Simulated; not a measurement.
The numbers below are computed, except where a source is named.
Valence configurations of the astatine ion At+. Level of theory: Dirac Kohn-Sham, PBE, spin-unpolarised, spherical densities, finite nucleus; open shells fill j = l - 1/2 first; Fermi nuclear charge, rms radius 5.5391 fm (a radial shooting solver on a logarithmic mesh with Libxc functionals). Energies are relative to [Hg] 6p4; eigenvalues in eV.

valence	E (eV)	e(4f5/2)	e(4f7/2)	e(5d3/2)	e(5d5/2)	e(6p1/2)
[Hg] 6p4	0.000	-205.74	-199.25	-50.164	-46.247	-16.617
[Xe] 4f14 5d8 6s2 6p6	73.158	-219.65	-213.14	-60.277	-56.066	-19.979
[Xe] 4f13 5d10 6s2 6p5	196.14	-227.82	-221.16	-57.613	-53.341	-18.494
[Xe] 4f14 5d9.5 6s2 6p4.5	16.928	-209.21	-202.71	-52.724	-48.734	-17.481
[Xe] 4f13 5d9.5 6s2 6p5.5	215.92	-231.37	-224.70	-60.193	-55.848	-19.338
[Xe] 4f13.5 5d10 6s2 6p4.5	95.508	-216.71	-210.13	-53.868	-49.774	-17.559
[Xe] 4f14 5d10 6s1 6p5	14.217	-207.75	-201.26	-52.000	-48.059	-17.571
[Xe] 4f14 5d10 6p6	28.784	-209.70	-203.20	-53.766	-49.800	-18.475

NIST lists [Hg] 6p4 as the ground configuration; this level of theory agrees among the configurations tried. The energies are those of spherical spin-averaged densities, not of single terms.

Timing: 8 timed runs behind this took 0.18 to 0.19 s of wall time each (median 0.18 s), on one thread (processor not recorded).
